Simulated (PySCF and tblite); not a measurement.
Values are calculated unless marked as measured or tabulated.
C₈H₅BrO, numbered as in [Br:1][c:2]1[cH:3][c:4]2[cH:5][cH:6][cH:7][cH:8][c:9]2[o:10]1.

Geometries GFN2-xTB; weights from PBE0-D3(BJ)/pcSseg-1 energies and GFN2-xTB thermal corrections, with symmetry numbers and mirror pairs. Conformers within 2.5 kcal/mol (GFN2-xTB free energy) were kept, 2 at most. Couplings: B3LYP/6-31G* with pcJ-1 on H (gas phase; spin-dipole term only for pairs with B, N, F, Si or P). Couplings are for ¹H. H–H couplings come out 0.1 to 0.9 Hz lower than with pcJ-1 on all atoms. Programs: PySCF with density fitting and tblite.

```
conformer  shape  weight %
        1     Cs     100.0
```

Give the couplings in each conformer and the averages at 298.15 K (pairs that fast motion interchanges averaged).


| coupling | pairs | 1 | average (Hz) |
| --- | --- | --- | --- |
| ³J(H5,H6) | 1 | 8.9 | 8.9 |
| ³J(H6,H7) | 1 | 8.5 | 8.5 |
| ³J(H7,H8) | 1 | 9.7 | 9.7 |

Only couplings over up to 3 bonds are listed; longer-range ones, if any, are left out.

Spin–orbit effects of the heavy atoms on shieldings are missing.

Cost: the run behind this (15 atoms in its input) took 75 s of wall time on one thread of Intel Xeon at 2.8 GHz. The host was shared, so the time is rough.
